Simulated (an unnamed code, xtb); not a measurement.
One start relaxed at several levels (xtb for GFN2-xTB, else the unnamed code in def2-TZVP; correlated levels with the program's default frozen cores; the unnamed code runs restricted): C3H4O, drawn as CC=C=O.

```xyz
8

C     -0.5095     0.2176    -0.3346
C      0.1314     1.2625    -0.7817
O      0.7394     2.2533    -1.2057
C      0.1687    -0.7615     0.5648
H     -1.5417     0.0638    -0.6210
H      1.0465    -1.2066     0.0497
H     -0.5385    -1.5738     0.8338
H      0.5037    -0.2552     1.4949
```
Charge 0, spin multiplicity 1.

MP2 started from a stationary point reached with PBE0-D3(BJ)/def2-TZVP. The start has about Cs symmetry, which a relaxation tends to keep; saddle points are then followed down their imaginary modes, and whether a run stops on one can hang on numerical noise. Bonds are judged by distance (1.2 times the sum of covalent radii, 1.32 for bridging hydrogen, 1.5 where pieces are held stiffly; atoms across a flat four-ring of two O, N, S or halogen bridges, and doubly bridged s-block atoms, are not joined).

```csv
level,first stationary point,lowering from it (kcal/mol),final structure,point group,C–C bonds (Å),C–O bonds (Å),C–H bonds (Å),lowest mode (cm⁻¹),"rough cost (core-s, shared machine)"
GFN2-xTB,"first-order saddle, 149i cm⁻¹",1.0,same bonds,Cs,1.292 to 1.505,1.166,1.078 to 1.090,132,-
PBE0-D3(BJ),"first-order saddle, 163i cm⁻¹",1.2,same bonds,Cs,1.308 to 1.502,1.160,1.084 to 1.093,149,200
MP2,"first-order saddle, 165i cm⁻¹",1.2,same bonds,Cs,1.317 to 1.507,1.170,1.082 to 1.091,140,600 (from a pre-relaxed start)
```
